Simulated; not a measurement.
`C[CH2][Al]([NH2])[F]` + CH₄ → `C[CH2][Al]([CH3])[F]` + NH₃  (formal exchange of groups at the Al–N bond)

Isolated molecules relaxed with PBE0-D4/def2-TZVP; ΔE leaves out vibrations. CCSD(T)/CBS is the MP2 limit (def2-TZVPP, def2-QZVPP) plus CCSD(T) − MP2 in def2-TZVPP, frozen cores. This one scheme is used for every species. DFT in def2-TZVPP. One conformer a species, not always the lowest.

```json
{"level": "LDA (SPW92)", "ΔE (kJ/mol)": "94.3"}
{"level": "BLYP", "ΔE (kJ/mol)": "99.8"}
{"level": "BHLYP", "ΔE (kJ/mol)": "104.7"}
{"level": "SCS-MP2/def2-QZVPP", "ΔE (kJ/mol)": "103.5"}
```

Question: What does CCSD(T)/CBS give? (Best estimate.)

Answer: Computed: +99.2 kJ/mol. The listed levels differ from it by -4.9, 0.6, 5.5, 4.3 kJ/mol.

Largest T1 diagnostic among the species: 0.011.

At CCSD(T), def2-SVP lies +5.8 kJ/mol from the extrapolated value and def2-TZVPP +0.6 kJ/mol. In def2-TZVPP, CCSD(T) changes the Hartree–Fock value by −8.3 kJ/mol (the triples alone add −1.2 kJ/mol) and MP2 changes it by −6.0 kJ/mol.

CCSD(T)/CBS has its own doubt, a few kJ/mol and more with outer-core shells, so smaller differences from it don't rank the levels.

Wall-clock times of runs on species here (4 to 13 atoms): PBE0-D4/def2-TZVPP single point (4 runs), 0.25 to 3.4 s each; PBE0-D4/def2-TZVP vibrational analysis (4 runs), 1.7 s to 3.3 min each. They ran on 2 to 4 threads of AMD EPYC 7R13 or Arm Neoverse V2 (where recorded). Some hosts were shared, and the program was a development build.
